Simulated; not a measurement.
Cu IV, configuration [Ar] 3d8.

Method: scalar-relativistic Kohn-Sham, BLYP, spin-polarised, spherical densities, finite nucleus; open shells are filled with parallel spins first; Fermi nuclear charge, rms radius 3.8823 fm; computed with a radial shooting solver on a logarithmic mesh with Libxc functionals.

Energy parts (eV):
| part | energy |
|---|---|
| total | -44972.797 |
| kinetic | 45646.591 |
| electron-nucleus | -107088.705 |
| Hartree | 18281.575 |
| exchange-correlation | -1812.257 |

Orbitals (lengths in bohr, moments of r in powers of bohr; <r^-3> diverges for s and p1/2; r(90%) holds 90 % of the orbital's charge):
| orbital | occ. | eigenvalue (eV) | r(90%) | <r> | <r^4> | <r^-3> |
|---|---|---|---|---|---|---|
| 1s up | 1 | -8900.292 | 0.0931 | 0.05213 | 0.00003438 | - |
| 1s down | 1 | -8900.291 | 0.0931 | 0.05213 | 0.00003437 | - |
| 2s up | 1 | -1110.484 | 0.364 | 0.2353 | 0.007422 | - |
| 2s down | 1 | -1109.210 | 0.364 | 0.2351 | 0.007398 | - |
| 2p up | 3 | -965.0099 | 0.338 | 0.2065 | 0.005536 | 705.8 |
| 2p down | 3 | -964.0477 | 0.337 | 0.2063 | 0.005513 | 706.9 |
| 3s up | 1 | -161.5873 | 1.05 | 0.7047 | 0.5302 | - |
| 3s down | 1 | -159.0937 | 1.06 | 0.7062 | 0.5363 | - |
| 3p up | 3 | -118.7705 | 1.13 | 0.7353 | 0.7042 | 92.79 |
| 3p down | 3 | -116.3341 | 1.14 | 0.7379 | 0.7177 | 92.01 |
| 3d up | 5 | -49.9307 | 1.44 | 0.8520 | 2.002 | 9.164 |
| 3d down | 3 | -47.6413 | 1.48 | 0.8661 | 2.195 | 8.979 |
| 4s up | 0 | -35.1864 | 3.01 | 2.061 | 34.57 | - |
| 4s down | 0 | -34.5706 | 3.04 | 2.086 | 36.24 | - |
| 4p up | 0 | -26.6983 | 3.49 | 2.379 | 62.48 | 8.993 |
| 4p down | 0 | -26.2584 | 3.53 | 2.411 | 65.74 | 8.627 |

The highest occupied level is 3d down at -47.641 eV. For comparison, the ionisation energy in NIST's Atomic Spectra Database is 57.38 eV (semi-empirical). In exact Kohn-Sham theory the highest level is minus the ionisation energy, but local and semilocal functionals leave it too shallow, through self-interaction and a potential that decays too fast; potentials with the right tail come closer.

Cost: the run behind this took 0.18 s of wall time on one thread of Arm Neoverse V2. The host was shared with other jobs, which can slow a run.
